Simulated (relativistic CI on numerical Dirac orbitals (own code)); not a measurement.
Radial parameters of Cn LVIII

Computed by Dirac-Coulomb-Breit CI, orbitals from a KLI potential per configuration, QED by a radiative potential, unscaled Slater integrals (own radial code, finite nucleus).

Slater integrals F^k, G^k are unscaled and averaged over j, outside the closed core [Ar] 3d10; ζ comes from projecting the Hamiltonian with its Breit term on Σ l·s of the shell.

- 4s²4p⁶4d¹⁰4f⁹: F^2(4f,4f) = 456810, F^4(4f,4f) = 299640, F^6(4f,4f) = 219750, ζ(4f) = 93710 cm⁻¹; <r>(4f) = 0.2329, <r^2>(4f) = 0.06161 (bohr units).
- 4s²4p⁶4d⁹4f¹⁰: ζ(4d) = 434990, F^2(4f,4f) = 456260, F^4(4f,4f) = 299250, F^6(4f,4f) = 219460, F^2(4d,4f) = 399460, F^4(4d,4f) = 258850, G^1(4d,4f) = 398630, G^3(4d,4f) = 277590, G^5(4d,4f) = 204750, ζ(4f) = 93222 cm⁻¹; <r>(4d) = 0.2513, <r^2>(4d) = 0.07245, <r>(4f) = 0.2332, <r^2>(4f) = 0.06174 (bohr units).
- 4s²4p⁵4d¹⁰4f¹⁰: ζ(4p) = 4.3294e+06, F^2(4f,4f) = 456350, F^4(4f,4f) = 299310, F^6(4f,4f) = 219500, F^2(4p,4f) = 411840, G^2(4p,4f) = 326290, G^4(4p,4f) = 239060, ζ(4f) = 93052 cm⁻¹; <r>(4p) = 0.2437, <r^2>(4p) = 0.06793, <r>(4f) = 0.2331, <r^2>(4f) = 0.06172 (bohr units).

Averages of the first 8 configurations, taken without configuration mixing, which lowers the lowest level and can move excited configurations by several eV; other configurations of the list can lie among them:

```
   Configuration  Parity  States  Average energy above the lowest level (eV)
   4s²4p⁶4d¹⁰4f⁹     odd    2002                                       103.5
   4s²4p⁶4d⁹4f¹⁰    even   10010                                       644.0
  4s²4p⁵4d¹⁰4f¹⁰     odd    6006                                      1368.1
4s²4p⁶4d¹⁰4f⁷5s²     odd    3432                                      1231.1
   4s4p⁶4d¹⁰4f¹⁰    even    2002                                      2150.1
     4p⁶4d¹⁰4f¹¹     odd     364                                      4201.7
   4p⁶4d¹⁰4f¹⁰5s    even    2002                                      4759.4
   4p⁶4d¹⁰4f⁹5s²     odd    2002                                      5335.4
```

Cost: the run behind this took 1 s (wall time) on one thread (processor not recorded).
